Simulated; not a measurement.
Results of the Gaussian-basis code of the program.

A structure relaxed at PBE0-D4/def2-TZVP, charge 0, multiplicity 1:

```tsv
atom	x (Å)	y (Å)	z (Å)
C1	1.8019	0.7896	-1.9152
O2	0.8926	0.3932	-0.9481
Zr3	-0.3729	-0.1629	0.3965
N4	0.3062	-1.7897	1.4409
N5	-2.1737	-0.6786	-0.4338
N6	-0.7302	1.3298	1.7539
H7	2.5242	-0.0087	-2.1222
H8	2.3586	1.6752	-1.5874
H9	1.2908	1.0372	-2.8530
H10	-0.2393	-2.6160	1.6422
H11	1.2614	-1.9591	1.7256
H12	-2.3086	-1.1678	-1.3082
H13	-3.0749	-0.3689	-0.0977
H14	-0.7364	1.2093	2.7571
H15	-0.7996	2.3175	1.5494
```

(1) Give its formula and SMILES.

(2) Point group (tolerance 0.08 Å, 0.16 Å for H)?

(3) Summarise the bond lengths by kind.

Results:

(1) CH9N3OZr, `C[O][Zr]([NH2])([NH2])[NH2]`.

(2) C3.

(3) 1 × C–O 1.385 Å; 3 × C–H 1.096 Å; 1 × O–Zr 1.928 Å; 3 × N–Zr 2.049 Å; 6 × H–N 1.010 to 1.011 Å.

Wall-clock times of runs on this molecule (15 atoms): PBE0-D4/def2-TZVP relaxation, 3.6 min; PBE0-D4/def2-TZVP vibrational analysis, 5.7 min. They ran on 4 threads of Arm Neoverse V2. The hosts were shared, and the program was a development build.
